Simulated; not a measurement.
Reactions of C$_{3}$H$_{7}$NS, SMILES `CNCC=S`.

Isolated molecules relaxed with PBE0-D4/def2-TZVP; ΔE leaves out vibrations. CCSD(T)/CBS is the MP2 limit (def2-TZVPP, def2-QZVPP) plus CCSD(T) − MP2 in def2-TZVPP, frozen cores. This one scheme is used for every species, atoms too. Functionals use def2-TZVPP. No spin–orbit coupling; open shells (•) take unrestricted orbitals. Spin–orbit coupling would lower the free atoms: a little for C, S. def2 core potentials past Kr. For In outer-core shells are correlated without core-valence functions, so the limit isn't a true one: a few kJ/mol of doubt a bond, and 10 to 20 or more in all where bonds break to atoms. Each species was taken in one conformer, which may not be the lowest.

```json
{"reaction": "`CNCC=S` → `CNC(C)=S`", "CCSD(T)/CBS(def2) (eV)": "-1.01"}
{"reaction": "`CNCC=S` + H₂S → `CNCS` + `C=S`", "CCSD(T)/CBS(def2) (eV)": "?"}
{"reaction": "`CNCC=S` + CH₃SH → `S=CCCS` + CH₃NH₂", "CCSD(T)/CBS(def2) (eV)": "-0.26"}
{"reaction": "`CNCC=S` + H₂O → `OC=S` + `CNC`", "CCSD(T)/CBS(def2) (eV)": "0.16"}
{"reaction": "`CNCC=S` + CH₃SH → `CNCSC` + `C=S`", "CCSD(T)/CBS(def2) (eV)": "0.22"}
{"reaction": "`CNCC=S` → 3 C• + 7 H• + N• + S•", "CCSD(T)/CBS(def2) (eV)": "46.75"}
{"reaction": "`CNCC=S` + CH₃OH → `COCC=S` + CH₃NH₂", "CCSD(T)/CBS(def2) (eV)": "0.15"}
{"reaction": "`CNCC=S` + `[NH2][InH2]` → `S=C[NH][InH2]` + `CNC`", "CCSD(T)/CBS(def2) (eV)": "?"}
```

Question: Fill in the missing values. (An estimate is asked.)

Answer: the program gave: `CNCC=S` + H₂S → `CNCS` + `C=S`: +0.39 eV; `CNCC=S` + `[NH2][InH2]` → `S=C[NH][InH2]` + `CNC`: -0.56 eV.

Largest T1 diagnostic: 0.018, for `S=C[NH][InH2]`.

Wall times of runs on species here (3 to 14 atoms): PBE0-D4/def2-TZVPP single point (16 runs), 0.2 to 5.5 s each; CCSD(T)/def2-QZVPP single point (6 runs), 1.4 to 87 s each; CCSD(T)/def2-TZVPP single point (16 runs), 0.3 s to 5.2 min each; PBE0-D4/def2-TZVP vibrational analysis (12 runs), 0.8 s to 2.9 min each. They ran on 2 to 4 threads of various AMD EPYC, Arm Neoverse and Intel Xeon processors (where recorded). Some hosts were shared, and the program was a development build.
